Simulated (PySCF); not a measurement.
C$_{7}$H$_{7}$, charge +1, singlet, at a GFN2-xTB geometry (a state made from the parent by changing its charge); SVWN5/STO-3G (PySCF).

Here is a job for PySCF.
```python
from pyscf import gto, scf, dft

mol = gto.Mole()
mol.atom = '''
    C     2.293435    0.493911    0.321693
    C     0.857489    0.188060    0.112994
    C     0.496729   -1.187209   -0.057246
    C    -0.803053   -1.299319   -0.217684
    C    -1.893555   -0.555937   -0.275533
    C    -1.481884    0.789163   -0.098973
    C    -0.160158    1.132445    0.085670
    H     2.619643    0.144548    1.301919
    H     2.917536    0.006709   -0.425372
    H     2.459312    1.567165    0.267873
    H     1.247222   -1.957769   -0.038841
    H    -2.920276   -0.834842   -0.423985
    H    -2.267870    1.531078   -0.120321
    H     0.090408    2.176423    0.213204
'''
mol.basis = 'sto-3g'
mol.charge = 1
mol.spin = 0
mol.verbose = 4
mol.build()

mf = dft.RKS(mol)
mf.xc = 'lda,vwn'
mf.kernel()
mf.analyze()
```

Question: Write the output that PySCF gives for this input, abridged.

Answer: 
```
PySCF version 2.14.0

[INPUT] verbose = 4
[INPUT] num. atoms = 14
[INPUT] num. electrons = 48
[INPUT] charge = 1
[INPUT] spin (= nelec alpha-beta = 2S) = 0
[INPUT] symmetry False subgroup None
[INPUT] Mole.unit = angstrom
[INPUT] Symbol           X                Y                Z      unit          X                Y                Z       unit  Magmom
[INPUT]  1 C      2.293435000000   0.493911000000   0.321693000000 AA    4.333964034492   0.933356519910   0.607911666190 Bohr   0.0
[INPUT]  2 C      0.857489000000   0.188060000000   0.112994000000 AA    1.620419364827   0.355381894986   0.213527713719 Bohr   0.0
[INPUT]  3 C      0.496729000000  -1.187209000000  -0.057246000000 AA    0.938681768129  -2.243499862619  -0.108179261727 Bohr   0.0
[INPUT]  4 C     -0.803053000000  -1.299319000000  -0.217684000000 AA   -1.517550233510  -2.455357058444  -0.411363141700 Bohr   0.0
[INPUT]  5 C     -1.893555000000  -0.555937000000  -0.275533000000 AA   -3.578300351801  -1.050568672512  -0.520681908280 Bohr   0.0
[INPUT]  6 C     -1.481884000000   0.789163000000  -0.098973000000 AA   -2.800354908375   1.491301937640  -0.187031863727 Bohr   0.0
[INPUT]  7 C     -0.160158000000   1.132445000000   0.085670000000 AA   -0.302654756658   2.140010901133   0.161892837091 Bohr   0.0
[INPUT]  8 H      2.619643000000   0.144548000000   1.301919000000 AA    4.950407814134   0.273156131854   2.460270346368 Bohr   0.0
[INPUT]  9 H      2.917536000000   0.006709000000  -0.425372000000 AA    5.513343998559   0.012678172570  -0.803836581058 Bohr   0.0
[INPUT] 10 H      2.459312000000   1.567165000000   0.267873000000 AA    4.647426134856   2.961512642004   0.506206606166 Bohr   0.0
[INPUT] 11 H      1.247222000000  -1.957769000000  -0.038841000000 AA    2.356907996532  -3.699647225164  -0.073398852404 Bohr   0.0
[INPUT] 12 H     -2.920276000000  -0.834842000000  -0.423985000000 AA   -5.518521848140  -1.577622737284  -0.801215530924 Bohr   0.0
[INPUT] 13 H     -2.267870000000   1.531078000000  -0.120321000000 AA   -4.285653186117   2.893318095347  -0.227373737034 Bohr   0.0
[INPUT] 14 H      0.090408000000   2.176423000000   0.213204000000 AA    0.170846359470   4.112843401204   0.402897168662 Bohr   0.0

nuclear repulsion = 262.570263953163
number of shells = 28
number of NR pGTOs = 126
number of NR cGTOs = 42
basis = sto-3g
ecp = {}

******** <class 'pyscf.dft.rks.RKS'> ********
method = RKS
initial guess = minao
damping factor = 0
level_shift factor = 0
DIIS = <class 'pyscf.scf.diis.CDIIS'>
diis_start_cycle = 1
diis_space = 8
diis_damp = 0
SCF conv_tol = 1e-09
SCF conv_tol_grad = None
SCF max_cycles = 50
direct_scf = True
direct_scf_tol = 1e-13
XC library pyscf.dft.libxc version 7.1.2
    S. Lehtola, C. Steigemann, M. J. T. Oliveira, and M. A. L. Marques,  SoftwareX 7, 1–5 (2018)
XC functionals = lda,vwn
    P. A. M. Dirac,  Math. Proc. Cambridge Philos. Soc. 26, 376 (1930)
    F. Bloch,  Z. Phys. 57, 545 (1929)
    S. H. Vosko, L. Wilk, and M. Nusair,  Can. J. Phys. 58, 1200 (1980)
radial grids:
    Treutler-Ahlrichs [JCP 102, 346 (1995); DOI:10.1063/1.469408] (M4) radial grids

becke partition: Becke, JCP 88, 2547 (1988); DOI:10.1063/1.454033
pruning grids: <function nwchem_prune>
grids dens level: 3
symmetrized grids: False
atomic radii adjust function: <function treutler_atomic_radii_adjust>
small_rho_cutoff = 0
Set gradient conv threshold to 3.16228e-05
Initial guess from minao.
tot grids = 167488
init E= -266.115374650343
  HOMO = -0.25428773078612  LUMO = -0.139968567353319  gap/eV = 3.11078
cycle= 1 E= -264.756146751509  delta_E= 1.36  |g|= 0.375  |ddm|= 5.32
  HOMO = -0.419021527447184  LUMO = -0.393676598986598  gap/eV = 0.68967
cycle= 2 E= -263.637348647102  delta_E= 1.12  |g|=  1.4  |ddm|= 3.16
  HOMO = -0.407553528347955  LUMO = -0.333282350146915  gap/eV = 2.02102
cycle= 3 E= -264.784448819347  delta_E= -1.15  |g|= 0.254  |ddm|= 3.08
  HOMO = -0.404449286614262  LUMO = -0.344844775549732  gap/eV = 1.62192
cycle= 4 E= -264.803624222002  delta_E= -0.0192  |g|= 0.133  |ddm|= 0.488
  HOMO = -0.408073850076912  LUMO = -0.36209691892767  gap/eV = 1.25110
cycle= 5 E= -264.807590017385  delta_E= -0.00397  |g|= 0.0758  |ddm|= 0.24
  HOMO = -0.407372915947024  LUMO = -0.35845172165666  gap/eV = 1.33121
cycle= 6 E= -264.809511847896  delta_E= -0.00192  |g|= 0.0201  |ddm|= 0.123
  HOMO = -0.407369193319323  LUMO = -0.357917209959089  gap/eV = 1.34566
cycle= 7 E= -264.809650969907  delta_E= -0.000139  |g|= 0.00575  |ddm|= 0.0323
  HOMO = -0.407267261053146  LUMO = -0.357654219765072  gap/eV = 1.35004
cycle= 8 E= -264.809662104047  delta_E= -1.11e-05  |g|= 0.0011  |ddm|= 0.00936
  HOMO = -0.40734561535644  LUMO = -0.357761482339427  gap/eV = 1.34925
cycle= 9 E= -264.809662469752  delta_E= -3.66e-07  |g|= 0.000487  |ddm|= 0.00184
  HOMO = -0.407347492321282  LUMO = -0.357787267473156  gap/eV = 1.34860
cycle= 10 E= -264.80966255004  delta_E= -8.03e-08  |g|= 6.76e-05  |ddm|= 0.000708
  HOMO = -0.407336600548996  LUMO = -0.35778028090958  gap/eV = 1.34850
cycle= 11 E= -264.80966255159  delta_E= -1.55e-09  |g|= 2.32e-05  |ddm|= 0.000118
  HOMO = -0.407337323988685  LUMO = -0.357779850671133  gap/eV = 1.34853
cycle= 12 E= -264.80966255174  delta_E= -1.5e-10  |g|= 7.63e-06  |ddm|= 3.49e-05
  HOMO = -0.407338059739047  LUMO = -0.357779660965453  gap/eV = 1.34855
Extra cycle  E= -264.80966255168  delta_E= 6.05e-11  |g|= 1.49e-05  |ddm|= 3.04e-05
converged SCF energy = -264.80966255168
**** SCF Summaries ****
Total Energy =                        -264.809662551679537
Nuclear Repulsion Energy =             262.570263953163192
One-electron Energy =                 -868.772966702640133
Two-electron Energy =                  341.393040197797404
Two-electron Coulomb Energy =          378.973328208079351
DFT Exchange-Correlation Energy =      -37.580288010281926
HOMO-LUMO gap [eV] =                     1.348552719561374
**** MO energy ****
MO #1   energy= -9.96236461084589  occ= 2
MO #2   energy= -9.89221348947865  occ= 2
MO #3   energy= -9.88895180417551  occ= 2
MO #4   energy= -9.88635977635096  occ= 2
MO #5   energy= -9.87132401586885  occ= 2
MO #6   energy= -9.84160031314182  occ= 2
MO #7   energy= -9.79679572551298  occ= 2
MO #8   energy= -1.02172814191964  occ= 2
MO #9   energy= -0.913777331026329 occ= 2
MO #10  energy= -0.883411503386402 occ= 2
MO #11  energy= -0.811622778814196 occ= 2
MO #12  energy= -0.747819970227325 occ= 2
MO #13  energy= -0.710752415289253 occ= 2
MO #14  energy= -0.670817295040384 occ= 2
MO #15  energy= -0.638818351963141 occ= 2
MO #16  energy= -0.593733777544106 occ= 2
MO #17  energy= -0.57657607557682  occ= 2
MO #18  energy= -0.560082957566858 occ= 2
MO #19  energy= -0.53002972088322  occ= 2
MO #20  energy= -0.513375163616906 occ= 2
MO #21  energy= -0.50634155227886  occ= 2
MO #22  energy= -0.488787791441715 occ= 2
MO #23  energy= -0.426805875898081 occ= 2
MO #24  energy= -0.407338059739047 occ= 2
MO #25  energy= -0.357779660965453 occ= 0
MO #26  energy= -0.208682186279517 occ= 0
MO #27  energy= -0.181167743237866 occ= 0
MO #28  energy= -0.0447510734311907 occ= 0
MO #29  energy= 0.084104843366999  occ= 0
MO #30  energy= 0.102862323801953  occ= 0
MO #31  energy= 0.129024110647592  occ= 0
MO #32  energy= 0.176567379879645  occ= 0
 ** Mulliken pop on meta-lowdin orthogonal AOs  **
 ** Mulliken pop  **
 ** Mulliken atomic charges  **
charge of    0C =     -0.17650
charge of    1C =      0.10316
charge of    2C =     -0.06134
charge of    3C =      0.28734
charge of    4C =     -0.05007
charge of    5C =      0.01869
charge of    6C =     -0.04072
charge of    7H =      0.11270
charge of    8H =      0.10860
charge of    9H =      0.11194
charge of   10H =      0.16173
charge of   11H =      0.16311
charge of   12H =      0.13755
charge of   13H =      0.12381

WARN: System has nonzero charge 1; the dipole moment is origin-dependent.
Location of origin: [0. 0. 0.]

Dipole moment(X, Y, Z, Debye): -1.07187, -1.10344, -0.19622
```
